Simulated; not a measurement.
Relaxation of C3H9AlClF (15 atoms, charge 0, multiplicity 1), to a largest force component of 0.03 eV/Å in at most 50 steps.

Method: RKS B3LYP-D4/def2-SVP.

```xyz
15
Properties=species:S:1:pos:R:3:forces:R:3
Al 0.064 -0.139 -0.070 -0.06 0.24 0.71
Cl -0.001 -0.344 2.129 0.01 0.20 -0.61
C 1.830 -0.155 -0.879 0.05 0.04 -0.04
H 2.174 -1.189 -1.058 -0.02 0.00 0.01
H 1.825 0.360 -1.856 0.01 -0.02 0.03
H 2.581 0.330 -0.235 0.01 0.00 0.00
C -1.658 -0.164 -0.992 0.00 0.02 0.00
H -2.138 -1.143 -0.805 0.01 -0.01 0.01
H -2.321 0.572 -0.500 0.01 -0.01 0.00
C -1.567 0.112 -2.502 -0.02 0.00 0.00
H -2.553 0.067 -2.994 -0.01 0.00 -0.01
H -1.149 1.111 -2.710 0.00 0.00 0.00
H -0.918 -0.618 -3.015 0.00 0.00 -0.01
F -0.015 2.588 0.850 0.02 -0.22 -0.34
H -0.008 2.184 1.688 -0.01 -0.25 0.26
```

Q: Where does it end, and by what steps?

A: It converged. The force dipped under the threshold on the way, but the program's further checks kept it going. After 14 steps the energy has fallen by 0.362 eV; F14 moved furthest, 0.64 Å. Joined: Al1–F14 (2.88 → 2.05 Å).

| step | energy less start (eV) | largest force component (eV/Å) | accepted |
| --- | --- | --- | --- |
| 0 | 0.0000 | 0.707 | yes |
| 1 | -0.1261 | 0.403 | yes |
| 2 | -0.2562 | 0.440 | yes |
| 3 | -0.3382 | 0.494 | yes |
| 4 | -0.3512 | 0.122 | yes |
| 5 | -0.3568 | 0.056 | yes |
| 6 | -0.3581 | 0.065 | yes |
| 7 | -0.3586 | 0.127 | yes |
| 8 | -0.3605 | 0.048 | yes |
| 9 | -0.3610 | 0.015 | yes |
| 10 | -0.3616 | 0.044 | yes |
| 11 | -0.3619 | 0.052 | yes |
| 12 | -0.3622 | 0.047 | yes |
| 13 | -0.3625 | 0.043 | yes |
| 14 | -0.3625 | 0.030 | yes |

```xyz
15
Properties=species:S:1:pos:R:3
Al 0.080 0.138 -0.056
Cl -0.071 0.040 2.165
C 1.870 -0.164 -0.764
H 2.060 -1.243 -0.899
H 2.002 0.310 -1.752
H 2.656 0.224 -0.094
C -1.618 -0.174 -0.973
H -1.849 -1.254 -0.885
H -2.425 0.332 -0.410
C -1.651 0.247 -2.454
H -2.619 0.023 -2.934
H -1.476 1.331 -2.576
H -0.874 -0.270 -3.044
F 0.053 2.140 0.392
H 0.005 1.894 1.332
```

Whether the end is a true minimum wasn't checked by a vibrational analysis.

Time of the run: 35 s on 4 threads of Arm Neoverse V2, on a shared host, peak memory 0.38 GiB.
